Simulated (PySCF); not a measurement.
Highest occupied level (eV) of eight boron compounds: PBE beside M06-2X, computed with PySCF for isolated molecules in the bases named; differences from unrounded values. The eight are the first of their class met in an unordered collection, after screening for sound electronic states; none was chosen by its value. Each molecule has one DFT geometry for both levels.

| molecule | basis | M06-2X | PBE | difference |
|---|---|---|---|---|
| B(All)(F)(OH) (C3H6BFO), SMILES C=CCB(O)F | def2-TZVP | -8.96 | -6.57 | 2.39 |
| B(H)(Cl)2(MeCN) (C2H4BCl2N), SMILES CC#N.ClBCl (of its parts, which are bonded in the computed structure), neutral, multiplicity 1 | def2-TZVP | -8.86 | -6.22 | 2.64 |
| C2H8BNO, SMILES CN(C)BO | def2-TZVP | -8.24 | -5.60 | 2.64 |
| B(Br)2(Me) (CH3BBr2), SMILES CB(Br)Br | def2-TZVP | -9.44 | -6.94 | 2.50 |
| B(Cl)(vinyl)(NH2) (C2H5BClN), SMILES C=CB(N)Cl | def2-TZVP | -9.11 | -6.64 | 2.47 |
| B(F)(NHMe)(OMe) (C2H7BFNO), SMILES B(F)(NC)OC | def2-TZVP | -8.78 | -5.92 | 2.85 |
| C₂H₇BClN, SMILES CN(C)BCl | def2-TZVP | -8.72 | -6.19 | 2.53 |
| C₃H₇BO, SMILES C=CB(C)O | def2-TZVP | -8.94 | -6.60 | 2.34 |

PBE lies below M06-2X in 0 and above it in 8 of the eight; the mean signed difference is 2.54 and the largest 2.85 eV.
